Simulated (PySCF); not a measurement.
Some computed properties have been withheld. Give your best values.

Cu(NCMe)(OMe), C3H6CuNO (singlet state).
SMILES: `CC#[N]->[Cu][O]C`

```csv
property,level,value
"rotational constants A, B, C",PBE0-D3(BJ)/def2-SVP,"30.651, 0.840, 0.826 GHz"
dipole moment,B3LYP/def2-SVPD,9.78 D
HOMO energy,B3LYP/def2-SVPD,-5.16 eV
LUMO energy,B3LYP/def2-SVPD,?
lowest singlet excitation,TDDFT B3LYP/def2-SVPD,?
strongest line among the 15 lowest singlet transitions,TDDFT B3LYP/def2-SVPD,"S9 at 4.74 eV (262 nm, f = 0.097)"
lowest triplet excitation (Tamm–Dancoff),TDA B3LYP/def2-SVPD,3.12 eV
static isotropic polarisability,B3LYP/def2-SVPD,?
electronic spatial extent ⟨r²⟩ about the centre of nuclear charge,B3LYP/def2-SVPD,?
13C chemical shifts (computed TMS as zero) by class,GIAO B3LYP/pcSseg-1 (pcSseg-2 on Cu),"111.3 (1 C), 61.4 (1 C), 1.2 (1 C) ppm"
1H chemical shifts (computed TMS as zero) by class,GIAO B3LYP/pcSseg-1 (pcSseg-2 on Cu),?
largest of the computed one-bond spin–spin couplings (means over like bonds),"PBE/pcJ-1 (pcSseg-1 on Cu), spin–dipole term left out for some pairs","13C–1H +131.6 (×3), 13C–1H +125.1 (×3), 13C–13C +65.8, 15N–13C -35.4, 17O–13C +28.5 Hz"
```

Gas-phase values; electronic properties from PySCF, density fitting. Geometry: PBE0-D3(BJ)/def2-SVP; no solvent or vibrations. NMR classes are plain means over equivalent atoms (diastereotopic ones count apart unless rotation or inversion swaps them), as if these changed places fast; in this geometry the members of some classes differ.

Problem. What is the lowest singlet excitation?

Solution. 3.24 eV (382 nm, f = 0.000).

Problem. What is the electronic spatial extent ⟨r²⟩ about the centre of nuclear charge?

Solution. 1364 bohr².

Problem. What is the static isotropic polarisability?

Solution. 81.0 au.

Problem. What are the 1H chemical shifts (computed TMS as zero) by class?

Solution. 3.99 (3 H), 2.14 (3 H) ppm.

Problem. What is the LUMO energy?

Solution. -1.08 eV.

The polarisability is 12.00 Å³ as a volume (1 au = 0.148185 Å³), or 1.19 au for each of the 68 electrons. The principal polarisabilities are 56.1, 57.2 and 129.5 au; their mean is the isotropic value. The vertical singlet–triplet gap S1 − T1 is 0.12 eV (TDDFT singlet less Tamm–Dancoff triplet). In atomic units the dipole is 3.85 e·bohr (1 au = 2.5417 D). With B = h/(8π²I), that is 505.379 GHz u Å² over I, the principal moments of inertia are 16.5, 601.6 and 611.7 u Å² (most abundant isotopes). The rotational constants are those of a nearly prolate symmetric top.

Wall times with 12 atoms in the input: B3LYP/pcSseg-1 Cu:pcSseg-2 NMR shielding, 24 s; PBE/pcJ-1 Cu:pcSseg-1 indirect spin-spin coupling, 41 s; TDDFT B3LYP/def2-SVPD, 44 s; PBE0-D3(BJ)/def2-SVP geometry optimisation, 69 s. They ran on one thread of Arm Neoverse V2. The times give a sense of scale, and aren't a controlled comparison. The hosts were shared with other jobs.
